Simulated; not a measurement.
Ionisation ladder of nickel, from Ni I to Ni XXII. Each ion is in the ground configuration listed by NIST, and IE = E(next ion) - E(this ion). Method: scalar-relativistic Kohn-Sham, r2SCAN, spin-polarised, spherical densities, finite nucleus; open shells are filled with parallel spins first; meta-GGA in the generalised Kohn-Sham scheme; Fermi nuclear charge, rms radius 3.7757 fm; computed with a radial shooting solver on a logarithmic mesh with Libxc functionals.

species   configuration  E (hartree)  IE, Delta-SCF (eV)  -e(HOMO) (eV)     HOMO  IE, NIST (eV)       kind  error (eV)
Ni I       [Ar] 3d8 4s2  -1520.80069               6.992          5.702  4s down          7.640       exp.      -0.648
Ni II          [Ar] 3d9  -1520.54375              19.293         12.252  3d down         18.169       exp.      +1.124
Ni III         [Ar] 3d8  -1519.83475              35.500         26.905  3d down          35.19       exp.      +0.313
Ni IV          [Ar] 3d7  -1518.53015              54.333         44.534  3d down           54.9  semi-emp.      -0.587
Ni V           [Ar] 3d6  -1516.53346              75.237         64.486  3d down           76.1  semi-emp.      -0.823
Ni VI          [Ar] 3d5  -1513.76856              108.45         95.827    3d up            108  semi-emp.        +0.4
Ni VII         [Ar] 3d4  -1509.78311              134.88         121.39    3d up            132     theory        +2.9
Ni VIII        [Ar] 3d3  -1504.82648              162.94         148.66    3d up            162     theory        +0.9
Ni IX          [Ar] 3d2  -1498.83845              192.51         177.50    3d up          193.2  semi-emp.        -0.7
Ni X           [Ar] 3d1  -1491.76401              223.40         207.77    3d up          224.7  semi-emp.        -1.3
Ni XI              [Ar]  -1483.55408              321.57         306.23       3p            320  semi-emp.        +2.1
Ni XII     [Ne] 3s2 3p5  -1471.73652              352.47         337.05  3p down          351.6  semi-emp.        +0.9
Ni XIII    [Ne] 3s2 3p4  -1458.78357              383.18         367.99  3p down          384.5  semi-emp.        -1.3
Ni XIV     [Ne] 3s2 3p3  -1444.70204              428.68         411.96    3p up            429  semi-emp.        -0.6
Ni XV      [Ne] 3s2 3p2  -1428.94831              462.29         445.53    3p up            463  semi-emp.        -0.5
Ni XVI     [Ne] 3s2 3p1  -1411.95961              495.63         479.14    3p up            495  semi-emp.        +0.2
Ni XVII        [Ne] 3s2  -1393.74547              567.88         554.63       3s          571.1  semi-emp.        -3.2
Ni XVIII       [Ne] 3s1  -1372.87633              606.78         593.41    3s up         607.02  semi-emp.        -0.2
Ni XIX             [Ne]  -1350.57775              1551.3         1501.4       2p         1540.1       exp.       +11.2
Ni XX      [He] 2s2 2p5  -1293.57010              1651.4         1601.6  2p down           1646  semi-emp.        +5.4
Ni XXI     [He] 2s2 2p4  -1232.88289              1749.7         1701.3  2p down           1758  semi-emp.        -8.3
Ni XXII    [He] 2s2 2p3  -1168.58306              1901.0         1846.8    2p up           1880  semi-emp.       +21.0

Reference values: NIST Atomic Spectra Database (exp. = measured, semi-emp. = semi-empirical, theory = theoretical value adopted there). Errors are taken from the NIST values before rounding. The ionisation energy per charge of the ion left behind rises most, in proportion, at Ni XIX ([Ne]), from 33.710 to 81.645 eV. Against the entries that are not theoretical the mean signed error is -0.1 % and the largest -8.5 %. Open shells are spherical and high-spin; term and fine-structure splittings are not resolved.

Run times: 23 timed runs behind this took 0.07 to 0.19 s of wall time each (median 0.11 s), on one thread (processor not recorded).
